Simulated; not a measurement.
Cartesian coordinates (Å):
```xyz
83

Si     0.3350     0.1232     0.1360
Si    -1.0842    -1.1828     1.4144
Si    -1.0306     1.3953    -1.2284
Si     1.6175    -1.2539    -1.2297
Si     1.6400     1.5054     1.4928
Si    -2.4791    -2.5894     0.1513
Si    -2.4157     0.1048    -2.6219
Si    -2.5412     0.0737     2.7595
Si    -2.4613     2.8058    -0.0148
Si     0.2972    -2.6023    -2.6365
Si     0.1227    -2.5781     2.8590
Si     0.2088     2.7819    -2.6536
Si     0.1704     2.7651     2.8467
Si     2.8584    -2.7334     0.1079
Si     3.0332     0.1056    -2.5328
Si     2.9795     0.0666     2.8005
Si     2.9406     2.9413     0.1136
Si    -3.8117    -1.3555    -1.3601
Si    -3.8493     1.6054     1.4799
Si    -1.2301    -3.9134    -1.3665
Si    -1.1705    -1.3524    -4.0113
Si    -1.3255     1.5080     4.1810
Si    -1.2401     4.1356     1.5304
Si     1.5574    -4.0041     1.6292
Si     1.6770    -1.3513     4.1766
Si     1.7791     1.5383    -3.9381
Si     1.6478     4.1974    -1.4260
Si     4.2667    -1.4743     1.5426
Si     4.3277     1.6281    -1.2715
H      0.9867     3.6517     3.7634
H      3.9591    -0.7525    -3.3661
H      3.9109     0.8819     3.6729
H     -4.4587    -2.3352    -2.3173
H     -4.9307    -0.6039    -0.6879
H     -4.9985     0.9205     0.7871
H     -4.4599     2.6067     2.4394
H     -2.2038    -4.5361    -2.3481
H     -0.5255    -5.0624    -0.6917
H     -2.1412    -2.3183    -4.6574
H     -0.4763    -0.6112    -5.1223
H     -2.2735     2.5005     4.8172
H     -0.6261     0.7751     5.2938
H     -2.2179     4.7900     2.4830
H     -0.4567     5.2458     0.8803
H      0.8224    -5.1283     0.9482
H      2.5405    -4.6460     2.5866
H      1.0215    -0.5873     5.2966
H      2.6359    -2.3314     4.8185
H      1.1390     0.7780    -5.0690
H      2.7603     2.5092    -4.5599
H      0.9246     5.3323    -0.7481
H      2.6424     4.8189    -2.3812
H      4.9198    -2.4002     2.5463
H      5.3784    -0.8023     0.7786
H      5.4142     0.9527    -0.4756
H      5.0026     2.5568    -2.2546
N     -3.4234    -3.3977     1.4318
H     -2.7929    -3.8494     2.1208
H     -4.1334    -4.0703     1.1182
N      3.9557     4.0946     0.9812
H      4.6859     3.6951     1.5811
H      3.4624     4.8309     1.4977
N     -3.3573     3.6193    -1.3192
H     -4.0650     4.3090    -1.0407
H     -2.7077     4.0353    -2.0139
N      3.6378    -3.8438    -1.0557
H      4.0703    -4.6817    -0.6482
H      4.3336    -3.3851    -1.6583
N     -3.2365     1.3747    -3.5663
H     -3.6856     2.0666    -2.9364
H     -3.9102     1.0598    -4.2745
N     -3.4063    -1.2040     3.6436
H     -3.7917    -1.9094     2.9843
H     -4.1317    -0.9070     4.3066
N      1.5199    -3.4927    -3.5443
H      1.1914    -4.1708    -4.2403
H      2.2090    -3.9360    -2.9127
N     -1.1684    -3.4761     3.6887
H     -0.8843    -4.1530     4.4062
H     -1.8799    -2.8267     4.0747
N     -1.0680     3.6713    -3.5171
H     -1.7526     3.0102    -3.9324
H     -0.7664     4.3543    -4.2219
```
Charge 0, spin multiplicity 1.

Problem. Predict the HOMO, dipole moment, HOMO–LUMO gap, total energy and LUMO from the program with PBE0-D3(BJ)/def2-SVP // PBE-D3(BJ)/def2-SVP.

Solution. 
| Item | Value |
|---|---|
| HOMO | -6.06 eV |
| dipole moment | 2.36 D |
| HOMO–LUMO gap | 4.48 eV |
| total energy | -8908.9765 Ha |
| LUMO | -1.58 eV |
